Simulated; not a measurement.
Someone proposes this structure and relaxes it. F2H6Si3, drawn as F[SiH2][SiH2][SiH2]F.

```xyz
11

Si    -1.8376     0.3143    -0.1072
Si     0.0129    -0.6551     0.6794
Si     1.7868     0.2072    -0.3657
F      3.1916    -0.5186     0.2195
F     -1.9557     0.0311    -1.7651
H     -3.0131    -0.2485     0.5735
H     -1.7696     1.7622     0.1393
H      0.1234    -0.4042     2.1239
H     -0.0475    -2.1031     0.4312
H      1.6683    -0.0410    -1.8101
H      1.8404     1.6557    -0.1185
```
Charge 0, spin multiplicity 1.

The numbers are results of B3LYP (VWN5)/def2-TZVP, restricted, not measurements.

After 14 energy evaluations the energy has fallen by 8.45 kcal/mol and the intended bonds are there. The end point (C1): minimum.

Final geometry:
```xyz
11

Si    -1.9627     0.3309    -0.0822
Si     0.0220    -0.6787     0.6875
Si     1.9164     0.1861    -0.4106
F      3.2532    -0.4434     0.2367
F     -2.0328     0.2090    -1.6906
H     -3.1688    -0.3286     0.4711
H     -1.9989     1.7730     0.2582
H      0.1206    -0.4014     2.1455
H     -0.0539    -2.1492     0.4916
H      1.9104    -0.1557    -1.8514
H      1.9943     1.6580    -0.2555
```

Another start of this set ends 6.94 kcal/mol lower at this level (F[SiH](F)[SiH2][SiH3]; Cs). Bonds are judged by distance (1.2 times the sum of covalent radii, 1.32 for bridging hydrogen, 1.5 where pieces are held stiffly; atoms across a flat four-ring of two O, N, S or halogen bridges, and doubly bridged s-block atoms, are not joined).
